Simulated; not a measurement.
Valence configurations of At+. All-electron calculation, scalar-relativistic Kohn-Sham, PBE, spin-polarised, spherical densities, finite nucleus; open shells are filled with parallel spins first (spin-orbit coupling, left out, can overturn this in heavy ions); Fermi nuclear charge, rms radius 5.5391 fm. Program: a radial shooting solver on a logarithmic mesh with Libxc functionals. Energies are relative to [Hg] 6p4; eigenvalues in eV for spin up.

valence,E (eV),moment (Bohr magnetons),e(4f),e(5d),e(6p),e(6s)
[Hg] 6p4,0.000,2,-203.50,-48.644,-15.053,-28.348
[Xe] 4f14 5d10 6s1.5 6p4.5,6.748,2,-204.41,-49.500,-15.404,-28.905
[Xe] 4f14 5d10 6s1 6p5,13.529,2,-205.30,-50.347,-15.751,-29.455
[Xe] 4f14 5d9 6s2 6p5,36.140,2,-210.48,-53.898,-16.121,-30.410
[Xe] 4f14 5d8 6s2 6p6,75.137,2,-217.46,-59.076,-17.131,-32.376
[Xe] 4f13.5 5d10 6s2 6p4.5,97.271,2,-214.75,-52.183,-15.633,-29.487
[Xe] 4f13 5d10 6s2 6p5,199.38,2,-226.15,-55.756,-16.198,-30.605
[Xe] 4f12 5d10 6s2 6p6,418.42,2,-249.35,-63.011,-17.294,-32.792

NIST lists [Hg] 6p4 as the ground configuration; this level of theory agrees among the configurations tried. The energies are those of spherical high-spin densities, not of single terms.

Time and hardware: 8 timed runs behind this took 0.27 to 0.29 s of wall time each (median 0.29 s), on one thread (processor not recorded).
